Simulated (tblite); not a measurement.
C5H9OS (doublet state).
Geometry (GFN2-xTB, Å), atoms numbered from 1 in this order:
```xyz
16
C5H9OS angstrom
C      2.7994    0.6370    0.4783
O      1.4104    0.4266    0.5487
C      0.9169   -0.5448   -0.2613
C     -0.3492   -0.9482   -0.2142
C     -1.3674   -0.3961    0.7289
C     -2.4505    0.3737   -0.0356
S     -3.7021    1.0400    1.0656
H      3.0103    1.5037    1.1019
H      3.3524   -0.2269    0.8623
H      3.1218    0.8399   -0.5482
H      1.6209   -0.9844   -0.9603
H     -0.6751   -1.7089   -0.9060
H     -1.8445   -1.2096    1.2815
H     -0.8805    0.2732    1.4384
H     -2.0111    1.2132   -0.5769
H     -2.9594   -0.2795   -0.7470
```

Calculated harmonic vibrations of the isolated species, GFN2-xTB (tblite), most abundant isotopes, no scaling. Errors from tens to a few hundred cm⁻¹ against measured bands are possible. One conformer, not necessarily the lowest. Open shells enter through the occupations alone, without spin polarisation, and single modes of such species can be off by tens of per cent.

Harmonic wavenumbers (cm⁻¹): 33.0, 52.6, 65.0, 144.4, 164.8, 216.8, 270.3, 386.0, 472.1, 629.9, 754.3, 763.1, 794.7, 874.5, 949.2, 961.6, 1024.0, 1056.1, 1114.0, 1125.7, 1132.4, 1178.3, 1201.4, 1236.8, 1265.0, 1300.7, 1351.3, 1408.9, 1419.2, 1463.9, 1467.8, 1476.7, 1691.3, 2929.3, 2945.5, 2952.7, 2961.6, 2969.7, 3013.6, 3018.3, 3035.5, 3097.4.

A = 5939, B = 756.8, C = 698.8 MHz; mass 117.037 u (most abundant isotopes); point group C1, symmetry number 1; spin multiplicity 2.

Question: What is the zero-point energy?

Answer: ½Σν̃ = 28185 cm⁻¹ = 80.58 kcal/mol.

Question: Entropy at 350 K, 1 bar (ideal gas, RRHO, classical rotation)?

Answer: Translation 41.01, rotation 29.49, vibration 31.41, spin (R ln 2) 1.38: S = 103.3 cal/(mol K).

Question: And Cp and H(350 K) − H(0)?

Answer: Cp = 35.59 cal/(mol K), of which vibrations give 27.64 (their classical limit is 42 R = 83.5); H(350 K) − H(0) = 7.96 kcal/mol without the zero-point energy, 5.18 from vibrations.

Question: What must be added to the electronic energy to get the Gibbs energy at 350 K and 1 bar?

Answer: ZPE + [H(350 K) − H(0)] − T·S = 80.58 + 7.96 − 36.15 = 52.39 kcal/mol.

Question: Which modes carry the vibrational entropy at 350 K?

Answer: 33.0 cm⁻¹: 5.96; 52.6 cm⁻¹: 5.03; 65.0 cm⁻¹: 4.62; 144.4 cm⁻¹: 3.05; 164.8 cm⁻¹: 2.80; 216.8 cm⁻¹: 2.28 cal/(mol K); the other 36 give 7.67 together.

Hindered rotation and anharmonicity are outside this model. Other conformers, if any are populated, would add a mixing term that is left out. The structure is chiral; the term R ln 2 for an equal mix with its mirror image is left out.

Run time: the GFN2-xTB harmonic vibrations run behind this (16 atoms in its input) took 0.43 s (wall time) on one thread of Arm Neoverse V2. The host was shared with other jobs, which can slow a run.
